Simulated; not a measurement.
Born–Oppenheimer molecular dynamics of BClH3OSi (7 atoms, charge 1, multiplicity 1). It starts from a relaxed structure.

All numbers below come from an electronic-structure code, RKS B3LYP/6-31G.

```json
{
 "ensemble": "NVE (velocity Verlet)",
 "time step": "0.5 fs",
 "steps asked": "229",
 "starting velocities drawn for": "400 K",
 "seed": "747511"
}
```

First frame:

```xyz
7
Properties=species:S:1:pos:R:3
O -0.139 -1.561 -0.296
B -0.475 -0.337 -0.697
Si 0.342 1.128 0.574
Cl 1.581 0.517 2.171
H -0.400 -2.399 -0.726
H -1.129 0.031 -1.611
H 0.221 2.621 0.584
```

What does the run give?

All steps were run.

```json
{"steps done": "229", "time covered": "114.5 fs", "mean temperature over the second half": "232 K", "spread of the potential energy over the second half": "4.1 meV per atom", "mean potential energy of the second half above the start": "15.6 meV per atom"}
```

The conserved energy stayed within 0.16 meV per atom of its start (net change 0.049 meV per atom), so the integration is sound. Over the second half the temperature averaged 0.58 of the 400 K drawn at the start: a run that starts near a minimum puts about half its kinetic energy into the potential. A run of 0.11 ps of so small a system gives no equilibrium averages. Limits of this set-up: no polarisation functions.

What happens to the structure?

The same pairs are bonded in the first frame and the last. Pairs count as bonded within 1.25 times the sum of covalent radii (0.12 Å more for H–H). The details hang on the random start.

How do temperature and energy run in time?


| time (fs) | T (K) | potential energy less start (eV) | conserved less start (meV/atom) |
| --- | --- | --- | --- |
| 0 | 400 | 0.000 | 0.00 |
| 5.5 | 232 | 0.109 | 0.04 |
| 11 | 101 | 0.194 | 0.14 |
| 16.5 | 238 | 0.106 | 0.10 |
| 22 | 286 | 0.074 | 0.06 |
| 27.5 | 235 | 0.107 | 0.05 |
| 33 | 200 | 0.130 | 0.09 |
| 38.5 | 220 | 0.117 | 0.13 |
| 44 | 230 | 0.111 | 0.12 |
| 49.5 | 189 | 0.137 | 0.06 |
| 55 | 176 | 0.145 | 0.05 |
| 60.5 | 254 | 0.095 | 0.11 |
| 66 | 228 | 0.112 | 0.11 |
| 71.5 | 152 | 0.161 | 0.09 |
| 77 | 293 | 0.069 | 0.03 |
| 82.5 | 286 | 0.074 | 0.06 |
| 88 | 186 | 0.139 | 0.13 |
| 93.5 | 157 | 0.158 | 0.14 |
| 99 | 228 | 0.112 | 0.05 |
| 104.5 | 284 | 0.075 | 0.03 |
| 110 | 258 | 0.092 | 0.08 |

The run took 5.4 min on 1 thread of Arm Neoverse V2, on a shared host, peak memory 0.092 GiB.
